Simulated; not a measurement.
Reactions of C3H9FGe (`[CH3][Ge]([CH3])([CH3])[F]`).

Gas-phase electronic energies from the program, PBE0-D4/def2-TZVP geometries. CCSD(T)/CBS is the MP2 limit (def2-TZVPP, def2-QZVPP) plus CCSD(T) − MP2 in def2-TZVPP, frozen cores. This one scheme is used for every species, atoms too. For atomizations the MP2-based limit and the directly extrapolated one differ by several kJ/mol either way, and by 10 to 25 for some Ge, Se and Sn compounds, so smaller differences from it don't rank the levels. DFT in def2-TZVPP. No spin–orbit coupling; open shells (•) take unrestricted orbitals. Spin–orbit coupling would lower the free atoms: a little for C, F; clearly for Ge. Bonds to Br, Ge are less sure, by a few kJ/mol each and by 10 to 20 or more in all where they break to atoms, as the def2 sets lack core-valence functions. Scalar relativity is left out up to krypton. One conformer a species, not always the lowest.

```
                                                                   reaction  HF/CBS(def2) (kJ/mol)  r2SCAN-D4 (kJ/mol)  PBE0-D4 (kJ/mol)
`[CH3][Ge]([CH3])([CH3])[F]` + `C#N` → `[CH3][Ge]([CH3])([CH3])[C]#N` + H–F                     54                  45                34
                      `[CH3][Ge]([CH3])([CH3])[F]` → 3 C• + F• + Ge• + 9 H•                   3953                5234              5220
      `[CH3][Ge]([CH3])([CH3])[F]` + H–F → `[CH3][Ge]([CH3])([F])[F]` + CH₄                   -120                -104               -92
         `[CH3][Ge]([CH3])([CH3])[F]` + H₂ → `[CH3][GeH]([CH3])[CH3]` + H–F                     68                  73                59
  `[CH3][Ge]([CH3])([CH3])[F]` + CH₄ → `[CH3][Ge]([CH3])([CH3])[CH3]` + H–F                    128                 110                97
                     `[CH3][Ge]([CH3])([CH3])[F]` → ethane + `[CH3][Ge][F]`                    123                 153               149
     `[CH3][Ge]([CH3])([CH3])[F]` + HCl → `[CH3][Ge]([CH3])([F])[Cl]` + CH₄                   -116                -108              -104
     `[CH3][Ge]([CH3])([CH3])[F]` + H₂O → `[CH3][Ge]([CH3])([OH])[F]` + CH₄                    -76                 -66               -58
   `[CH3][Ge]([CH3])([CH3])[F]` + HCl → `[CH3][Ge]([CH3])([CH3])[Cl]` + H–F                     -4                 -11               -19
   `[CH3][Ge]([CH3])([CH3])[F]` + HBr → `[CH3][Ge]([CH3])([CH3])[Br]` + H–F                    -10                 -18               -29
```

Task: Give the CCSD(T)/CBS values in the same order. (Estimate.)

Result: the program gave: 35, 5236, -90, 62, 96, 148, -99, -58, -17, -27 kJ/mol.

Largest T1 diagnostic: 0.014, for `C#N`.

Wall times of runs on species here (2 to 17 atoms): PBE0-D4/def2-TZVPP single point (18 runs), 0.05 to 12 s each on 2 to 4 threads, plus one NVIDIA H100 GPU for 3 of the runs; r2SCAN-D4/def2-TZVPP single point (18 runs), 0.2 to 14 s each on 2 to 4 threads, plus one NVIDIA H100 GPU for 3 of the runs; MP2/def2-QZVPP single point (10 runs), 3.5 to 35 s each on 2 to 4 threads, plus one NVIDIA H100 GPU for 6 of the runs; PBE0-D4/def2-TZVP vibrational analysis (16 runs), 0.15 s to 6 min each on 2 to 4 threads, plus one NVIDIA H100 GPU for 4 of the runs. They ran on various AMD EPYC, Arm Neoverse and Intel Xeon processors (where recorded). Some hosts and some GPUs were shared, and the program was a development build.
